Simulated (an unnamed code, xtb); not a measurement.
## Two isomers of C4HF3O2

Structure I is `O=C(O)C#CC(F)(F)F`, a singlet and structure II is `C#CC(=O)OC(F)(F)F`, a singlet. Both are isolated molecules in the gas phase, relaxed with PBE-D3(BJ)/def2-SVP; the shapes shown needn't be the lowest conformers.

I (Å):

```xyz
10

C     0.0016   -2.0211    2.1898
C     0.2907   -1.5125    0.8559
C     0.5415   -0.9967   -0.2233
C     0.8419   -0.3886   -1.5302
F     1.9358   -0.9570   -2.0798
F    -0.1921   -0.5560   -2.3814
F     1.0748    0.9346   -1.4119
O    -0.0380   -1.3187    3.1811
O    -0.2128   -3.3538    2.1794
H    -0.3976   -3.6017    3.1130
```

II (Å):

| atom | x (Å) | y (Å) | z (Å) |
| --- | --- | --- | --- |
| C | 0.9187 | -1.5031 | 3.2866 |
| C | 0.6146 | -1.6614 | 2.1131 |
| C | 0.2206 | -1.9329 | 0.7490 |
| C | 0.2720 | -0.9047 | -1.4137 |
| F | 0.9037 | -1.9208 | -2.0125 |
| F | -1.0435 | -1.0178 | -1.6296 |
| F | 0.7026 | 0.2454 | -1.9366 |
| O | -0.3218 | -2.9352 | 0.3540 |
| O | 0.5656 | -0.8483 | -0.0542 |
| H | 1.1889 | -1.3607 | 4.3252 |

**Question.** Estimate E(II) − E(I) at the level CCSD(T)/def2-SVP + ΔMP2/def2-TZVPP.

**Answer.** Not settled: CCSD(T)/def2-SVP + ΔMP2/def2-TZVPP gives E(II) − E(I) = +11.6 kJ/mol, but this leans on the basis-set step: CCSD(T) alone gives +3.5 kJ/mol.

How the difference moves with the method:

```csv
level,geometry,E(II) − E(I) (kJ/mol),departure from the last row (kJ/mol),"job, with rough time for the two"
GFN2-xTB,GFN2-xTB,−21.8,−33.4,optimisation
HF/STO-3G,GFN2-xTB,−36.0,−47.6,"single point, 0.38 s"
r2SCAN-D4/def2-SVP,GFN2-xTB,+9.3,−2.3,"single point, 3.4 s"
PBE-D3(BJ)/def2-SVP,PBE-D3(BJ)/def2-SVP,+14.9,+3.3,"optimisation, 17 s"
HF/def2-SVP,PBE-D3(BJ)/def2-SVP,−5.1,−16.7,part of the CCSD(T) run
MP2/def2-SVP,PBE-D3(BJ)/def2-SVP,+8.8,−2.8,part of the CCSD(T) run
CCSD(T)/def2-SVP,PBE-D3(BJ)/def2-SVP,+3.5,−8.1,single point
CCSD(T)/def2-SVP + ΔMP2/def2-TZVPP,PBE-D3(BJ)/def2-SVP,+11.6,,"single point, 80 s"
```

As drawn, II has 1 C–O, 1 C–H in place of 1 C–C, 1 O–H.

GFN2-xTB, HF/STO-3G, HF/def2-SVP put the two in the other order. The largest departure from CCSD(T)/def2-SVP + ΔMP2/def2-TZVPP is that of HF/STO-3G, 47.6 kJ/mol. The last row adds to CCSD(T) the change of the MP2 difference between the two basis sets, here +8.1 kJ/mol.

With thermal terms from frequencies at re-optimised GFN2-xTB minima (ideal gas, soft modes damped towards free rotors, one conformer each, 298.15 K, 1 atm): on the last row, ΔE + ΔZPE = +9.9, ΔH = +9.2, ΔG = +12.8 kJ/mol.

The correlated steps freeze 9 core orbitals. Programs: unnamed code, xtb 6.7.1; the last row on 4 threads of Arm Neoverse V1 on a shared host.
